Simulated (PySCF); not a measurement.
# Ions at one geometry of Hf2O2(CH3)4

PySCF 2.14.0, RKS PBE0, Hf def2-SVP with ECP60, O def2-SVP, C def2-SVP, H def2-SVP; non-relativistic Hamiltonian with scalar-relativistic core potentials where named; density fitting; no spin-orbit coupling; singlets restricted, open shells unrestricted. The geometry is relaxed for charge 0, singlet, vacuum:

```xyz
20

Hf    0.0000    0.0000    1.4841
Hf    0.0000    0.0000   -1.4835
O     1.2940    0.0066    0.0010
O    -1.2940   -0.0066    0.0010
C    -0.0093    1.8746    2.7116
H    -0.0117    2.8028    2.1134
H    -0.8968    1.9199    3.3721
H     0.8759    1.9262    3.3746
C     0.0093   -1.8746    2.7116
H     0.0117   -2.8028    2.1134
H     0.8968   -1.9199    3.3721
H    -0.8759   -1.9262    3.3746
C    -0.0019    1.8772   -2.7075
H    -0.2486    1.6540   -3.7639
H    -0.7343    2.6284   -2.3607
H     0.9841    2.3783   -2.7118
C     0.0019   -1.8772   -2.7075
H     0.2486   -1.6540   -3.7639
H     0.7343   -2.6284   -2.3607
H    -0.9841   -2.3783   -2.7118
```

Energies count from the relaxed state; an electron taken off or put on is at rest in vacuum. Charges and spins are Mulliken's.

```csv
state,energy (eV),spin squared,charge on Hf1 (e),spin on Hf1 (e),dipole about the centre of mass (D)
"charge 0, singlet, vacuum",0.00,0.00,1.27,0.00,0.02
"charge +1, doublet, vacuum",8.64,0.76,1.28,0.00,0.02
```

Q: What does the state charge -1, doublet, vacuum give?

A: energy (eV) 0.21, spin squared 0.75, charge on Hf1 (e) 0.92, spin on Hf1 (e) 0.54, dipole about the centre of mass (D) 0.52.

With an electron taken off (doublet) the charges change, summed by element, by Hf +0.01 e, O +0.09 e, C +0.25 e, H +0.65 e. The vertical ionisation energy is 8.64 eV, against −ε(HOMO) = 7.14 eV of the relaxed state. The level lies 1.5 eV too high, as is usual for semilocal functionals and global hybrids, which keep a self-interaction error.

With an electron put on (doublet) the charges change, summed by element, by Hf -0.74 e, O +0.02 e, C +0.13 e, H -0.41 e. The vertical electron affinity is -0.21 eV, against −ε(LUMO) = 1.13 eV of the relaxed state. The basis has no diffuse functions, which an added electron needs. The added electron's level lies above zero.

Open shells may have lower solutions than those found.

No frequency check is given that shows the relaxed geometry to be a minimum, and it was reached by following one of several unstable modes of a saddle point.

Timing: 4 timed runs behind this (inputs of 20 atoms) took 15 to 83 s of wall time each, on 4 threads of Arm Neoverse V1. The hosts were shared, so the times are rough.
